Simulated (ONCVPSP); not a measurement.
Scattering properties, ONCV potential for lanthanum

ONCVPSP 4.0.1 input, shortened (lines: element, Z, core and valence counts, functional; n l f; lmax; l rc ep ncon nbas qcut; lloc lpopt rc5 dvloc0; l nproj debl; icmod fcfact rcfact), PBE, scalar-relativistic:

```
  La 57.00    9    4        4      upf
    1    0    2.00
    2    0    2.00
    2    1    6.00
    3    0    2.00
    3    1    6.00
    3    2   10.00
    4    0    2.00
    4    1    6.00
    4    2   10.00
    5    0    2.00
    5    1    6.00
    5    2    2.00
    6    0    1.00
    3
    0    2.90    0.00    4    7    5.00
    1    2.05    0.00    3    8    4.40
    2    3.65    0.00    4    9    4.50
    3    3.20    0.45    5    8    4.00
    4    5    2.05    0.00
    0    3    1.10
    1    3    1.70
    2    2    0.70
    3    2    2.70
    1    0.55    0.00
```

In the f channel the program set the typed energies aside and used -0.101, 2.599 Ha.

The phase is arctan(r·R′/R) of the radial function R(r), unwrapped; energies in Ha, scanned from -3 to 5 Ha. A pole is an energy at which the radial function vanishes at the test radius. The pseudo phase is shifted by a multiple of π to meet the all-electron one at the reference energy, and phase errors are pseudo minus all-electron; the curves can meet again beyond the range given. Levels narrower than the energy grid can be missing from the lists of poles.

```
channel  radius (bohr)  reference energy (Ha)  poles, all-electron      poles, pseudo  unbroken range about the reference energy with phases within 0.05 rad  phase error 1 Ha above the reference energy (rad)
      s           2.94                  -0.11          -1.31, 1.64        -1.31, 1.64                                                        the whole range                                             +0.000
      p           2.08                  -0.77                 0.29               0.29                                                        the whole range                                             +0.000
      d           3.70                  -0.08     0.11, 1.79, 4.46   0.11, 1.79, 4.54                                                              below 2.7                                             +0.000
      f           3.24                  -0.10    -0.08, 1.42, 3.87  -0.08, 1.69, 4.63                                                            -0.1 to 0.1                                             +0.272
```

Phases in the f channel:

```json
{"E (Ha)": "-2.98", "all-electron": "1.432", "pseudo": "1.432"}
{"E (Ha)": "-2.54", "all-electron": "1.420", "pseudo": "1.419"}
{"E (Ha)": "-2.10", "all-electron": "1.404", "pseudo": "1.404"}
{"E (Ha)": "-1.66", "all-electron": "1.383", "pseudo": "1.382"}
{"E (Ha)": "-1.22", "all-electron": "1.350", "pseudo": "1.350"}
{"E (Ha)": "-0.78", "all-electron": "1.295", "pseudo": "1.296"}
{"E (Ha)": "-0.34", "all-electron": "1.145", "pseudo": "1.158"}
{"E (Ha)": "0.10", "all-electron": "-2.037", "pseudo": "-1.978"}
{"E (Ha)": "0.54", "all-electron": "-3.591", "pseudo": "-2.883"}
{"E (Ha)": "0.98", "all-electron": "-4.513", "pseudo": "-4.298"}
{"E (Ha)": "1.42", "all-electron": "-4.712", "pseudo": "-4.608"}
{"E (Ha)": "1.86", "all-electron": "-4.874", "pseudo": "-4.782"}
{"E (Ha)": "2.30", "all-electron": "-5.625", "pseudo": "-5.430"}
{"E (Ha)": "2.74", "all-electron": "-7.558", "pseudo": "-7.551"}
{"E (Ha)": "3.18", "all-electron": "-7.749", "pseudo": "-7.725"}
{"E (Ha)": "3.62", "all-electron": "-7.823", "pseudo": "-7.786"}
{"E (Ha)": "4.06", "all-electron": "-7.877", "pseudo": "-7.822"}
{"E (Ha)": "4.50", "all-electron": "-7.939", "pseudo": "-7.848"}
{"E (Ha)": "4.94", "all-electron": "-8.068", "pseudo": "-7.869"}
```

The ONCVPSP run behind this took 6.8 s of wall time on one thread (processor not recorded).
